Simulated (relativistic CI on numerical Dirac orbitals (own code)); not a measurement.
**Fm94+: sensitivity of the levels to the model**

Base calculation: Dirac-Coulomb-Breit CI, orbitals from a KLI potential per configuration, model QED (radiative potential, 1s self-energy scaled to tabulated hydrogen-like ionisation energies), unscaled Slater integrals.

Configurations in the expansion (outside the closed core 1s2): 2s²2p², 2s2p³, 2p⁴, 2s²2p3s, 2s²2p3p, 2s²2p3d, 2p³3s, 2p³3p, 2p³3d, 2s2p²3s, 2s2p²3p, 2s2p²3d, 2s²2p4s, 2s²2p4p, 2s²2p4d, 2s²2p4f, 2s²3s², 2s²3s3p, 2s²3s3d, 2s²2p5s, 2s²3p², 2s²2p5p, 2s²2p5d, 2s²2p5f, 2s²2p5g, 2s²3p3d, 2s2p²4s, 2s2p3s², 2s²3d², 2s2p²4p, 2s2p²4d, 2s2p²4f, 2s2p3s3p, 2s2p3s3d, 2s2p3p², 2s2p3p3d. Levels of other configurations are missing.

Variants: (1) QED terms removed; (2) Breit term removed. Shifts of the energy above 2s²2p² ³P0, in eV, for the lowest level and the first level of each name with at least 55 % of one term (blank where a level changes its place among those of its configuration and J or its character, or is not in the variant):

```
       Level     Base    Δ(1)    Δ(2)
  2s²2p² ³P0      0.0     0.0     0.0
  2s²2p² ³P1   6083.2    +1.8   +73.5
  2s²2p² ¹D2   6097.5    +1.8   +94.6
  2s²2p² ³P2  12253.2    +4.3  +146.8
  2s²2p² ¹S0  12353.4    +4.4  +122.9
  2s2p³ ³D°3  12693.9   +54.1  +128.0
  2s2p³ ³P°0  12814.1   +54.2   +71.3
  2s2p³ ¹D°2  12849.2   +54.3  +107.4
  2s2p³ ³P°1  12856.8   +54.2   +88.2
     2p⁴ ³P2  13392.5  +104.2   +38.7
     2p⁴ ¹S0  13494.8  +104.2   +14.5
     2p⁴ ³P1  19523.9  +106.9   +95.4
     2p⁴ ¹D2  19538.3  +106.9  +116.4
2s²2p3s ³P°0  22057.3    -3.2  +107.5
2s²2p3s ³P°1  22060.3    -3.3  +112.4
 2s²2p3p ³D1  22198.8   +11.6   +98.5
 2s²2p3p ³P0  22290.0   +11.9   +87.6
 2s2p²3s ³P0  22611.0   +46.7   +42.4
2s²2p3d ³F°2  24126.3   +15.6  +118.5
     2p⁴ ³P0  25759.0  +108.9  +151.0
2s²2p3s ³P°2  28257.6    -0.4  +175.7
2s²2p3s ¹P°1  28272.1    -0.5  +174.3
```

At this charge energies of transitions that change n are usually good to better than 1 %, and those within a shell (Δn = 0) to a few per cent.

Ionisation energy from the two ground configurations alone: base 38424.5 eV; QED terms removed 38440.5 eV; Breit term removed 38552.7 eV. The NIST ASD value (theoretical) is 38400 eV.

LS names give the leading component of a level, which can be under half, so a name can repeat, a term be missing and a line seem to break the LS rules.

Time and hardware: 3 timed runs behind this took 1.5 to 6.5 s of wall time each, on one thread (processor not recorded).
